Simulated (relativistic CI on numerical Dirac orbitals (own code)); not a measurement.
# Forbidden transitions in Og LXXXVIII

Calculated at this level of theory: Dirac-Coulomb-Breit CI, orbitals from a KLI potential per configuration, model QED, unscaled Slater integrals (own radial code, finite nucleus).

Configuration list (outside the closed core [Ar] 3d10): 4s2 4p, 4s2 4d, 4s 4p2, 4s2 4f, 4p3, 4s 4p 4d, 4s 4p 4f, 4p 4d2, 4s 4d2, 4p 4f2, 4p2 4d, 4s 4d 4f, 4s2 5s, 4p2 4f, 4s 4f2, 4s2 5p. Levels of other configurations are missing.

```
λ vac (Å)                  Lower                  Upper  Type   A (s⁻¹)  E lower (10³ cm⁻¹)  E upper (10³ cm⁻¹)
   5.5811      4s 4p2 4P_3/2 [4]   4s 4p 4f 4D_1/2 [79]    E2  4.99e+10             12292.9             30210.6
   5.6031     4s2 4p 2P°_1/2 [1]    4s2 4f 2F°_5/2 [20]    E2  6.56e+10                 0.0             17847.2
   5.6149   4s 4p 4f 2G_9/2 [28]   4s 4f2 2I_13/2 [187]    E2  5.45e+10             20145.3             37955.2
   5.6168      4s 4p2 4P_1/2 [2]   4s 4p 4f 4F_3/2 [26]    E2  6.51e+10              1801.2             19605.0
   5.6194      4s 4p2 4P_1/2 [2]   4s 4p 4f 2D_5/2 [25]    E2  6.68e+10              1801.2             19596.7
   5.8910     4s2 4p 2P°_1/2 [1]  4s 4p 4d 2F°_5/2 [18]    E2  6.53e+10                 0.0             16974.9
   6.6187      4s 4p2 4P_1/2 [2]     4p2 4d 2D_3/2 [17]    E2  3.83e+10              1801.2             16909.9
   6.6737     4s2 4p 2P°_1/2 [1]  4s 4p 4d 2F°_5/2 [11]    E2  2.47e+10                 0.0             14984.3
   9.3144     4s2 4p 2P°_1/2 [1]     4s2 4p 2P°_3/2 [3]    E2  5.91e+09                 0.0             10736.1
   9.3144     4s2 4p 2P°_1/2 [1]     4s2 4p 2P°_3/2 [3]    M1  8.45e+09                 0.0             10736.1
   9.4010      4s 4p2 4P_1/2 [2]      4s 4p2 2D_5/2 [5]    E2  4.58e+09              1801.2             12438.3
   9.4524  4s 4p 4d 4P°_5/2 [15]  4s 4p 4d 4F°_9/2 [46]    E2  3.40e+09             16764.4             27343.7
   9.5643  4s 4p 4d 2F°_7/2 [16]  4s 4p 4d 4F°_9/2 [46]    E2  1.78e+09             16888.2             27343.7
   9.5643  4s 4p 4d 2F°_7/2 [16]  4s 4p 4d 4F°_9/2 [46]    M1  8.31e+09             16888.2             27343.7
```

Terms are leading LS components. Brackets give the number of a level in order of energy, since labels repeat. The list gives strong lines, with weight on those to low levels, among the lowest 200 of 320 levels, so that lines to higher ones, which can be the strongest, are missing. Levels whose partners in the same complex of configurations lie outside the list can be far off, and so can their lines. Rates are taken at the computed energies, electric ones in the length gauge.

At this charge energies of transitions that change n are usually good to better than 1 %, and those within a shell (Δn = 0) to a few per cent.

LS names give the leading component of a level, which can be under half, so a name can repeat, a term be missing and a line seem to break the LS rules.

Timing: the calculation behind this took 0.89 s on one thread (processor not recorded).
